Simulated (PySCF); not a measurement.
Two species compared at the same levels of theory.

First species: C₄H₈GeO.
InChI=1S/C4H8GeO/c1-3-4(2)6-5/h3H,1-2H2,5H3

Second species: C3H7As.
Z-matrix (Å and degrees, PBE0-D3(BJ)/def2-SVP geometry), rows numbered from 1:
```
C 
C   1  1.3352
C   2  1.4884  1  125.09
As  3  1.9973  2  110.54  1   110.75
H   1  1.0951  2  121.26  3     1.32
H   1  1.0928  2  121.52  3  -178.89
H   2  1.0978  1  118.71  3   178.36
H   3  1.1021  2  110.93  1  -132.95
H   3  1.0987  2  111.70  1   -11.98
H   4  1.5272  3   94.99  2  -168.60
H   4  1.5250  3   94.75  2   -75.84
```

Levels: wB97X-D/def2-SVPD for dipole moment, HOMO energy, LUMO energy, HOMO–LUMO gap, static isotropic polarisability and electronic spatial extent ⟨r²⟩ about the centre of nuclear charge; TDDFT wB97X-D/def2-SVPD for lowest singlet excitation; TDA wB97X-D/def2-SVPD for lowest triplet excitation (Tamm–Dancoff); ΔSCF wB97X-D/def2-SVPD for vertical ionisation energy; PBE0-D3(BJ)/def2-SVP for rotational constant A and rotational constant C. Geometries: PBE0-D3(BJ)/def2-SVP. All species are isolated and taken at one optimised geometry, non-relativistic unless stated. Electronic properties by PySCF.

The conformers computed, where there is a choice (atom-mapped SMILES and torsion angles):
- `[CH2:1]=[CH:2][C:3](=[CH2:4])[O:5][GeH3:6]`: C1–C2–C3–C4 180°, C2–C3–O5–Ge6 -179°
- `[CH2:1]=[CH:2][CH2:3][AsH2:4]`: C1–C2–C3–As4 111°, H–As4–C3–C2 -169°, H–As4–C3–C2 -76°

Values for the first species:

* Dipole moment: 1.26 D
* HOMO energy: -8.20 eV
* LUMO energy: 1.07 eV
* HOMO–LUMO gap: 9.27 eV
* Lowest singlet excitation: 5.60 eV
* Lowest triplet excitation (Tamm–Dancoff): 3.31 eV
* Static isotropic polarisability: 86.8 au
* Vertical ionisation energy: 8.31 eV
* Electronic spatial extent ⟨r²⟩ about the centre of nuclear charge: 1116 bohr²
* Rotational constant A: 5.365 GHz
* Rotational constant C: 0.984 GHz

Q: Estimate the same properties for the second species, and the change in each.

A: 
```csv
property,first,second,second less first
dipole moment,1.26 D,0.76 D,-0.50 D
HOMO energy,-8.20 eV,-8.86 eV,-0.66 eV
LUMO energy,1.07 eV,1.60 eV,+0.53 eV
HOMO–LUMO gap,9.27 eV,10.46 eV,+1.19 eV
lowest singlet excitation,5.60 eV,6.31 eV,+0.71 eV
lowest triplet excitation (Tamm–Dancoff),3.31 eV,4.32 eV,+1.01 eV
static isotropic polarisability,86.8 au,72.2 au,-14.6 au
vertical ionisation energy,8.31 eV,9.12 eV,+0.81 eV
electronic spatial extent ⟨r²⟩ about the centre of nuclear charge,1116 bohr²,647 bohr²,-469 bohr²
rotational constant A,5.365 GHz,15.737 GHz,+10.372 GHz
rotational constant C,0.984 GHz,1.882 GHz,+0.898 GHz
```

On the first: The dipole equals about 4.2 × 10⁻³⁰ C·m (1 D = 3.33564 × 10⁻³⁰ C·m). The principal polarisabilities are 62.9, 88.4 and 109.1 au; their mean is the isotropic value. Relativistic effects, spin–orbit coupling among them, are left out although an element past zinc is present.

On the second: The polarisability is 10.70 Å³ as a volume (1 au = 0.148185 Å³), or 1.24 au for each of the 58 electrons. The ΔSCF ionisation energy exceeds −ε(HOMO) by 0.26 eV with wB97X-D. Relativistic effects, spin–orbit coupling among them, are left out although an element past zinc is present.

Wall time of the runs with 11 to 14 atoms in the input: PBE0-D3(BJ)/def2-SVP geometry optimisation (2 runs), 14 to 60 s each; TDDFT wB97X-D/def2-SVPD (2 runs), 39 to 55 s each. They ran on one thread (processor not recorded). This isn't a like-for-like benchmark.
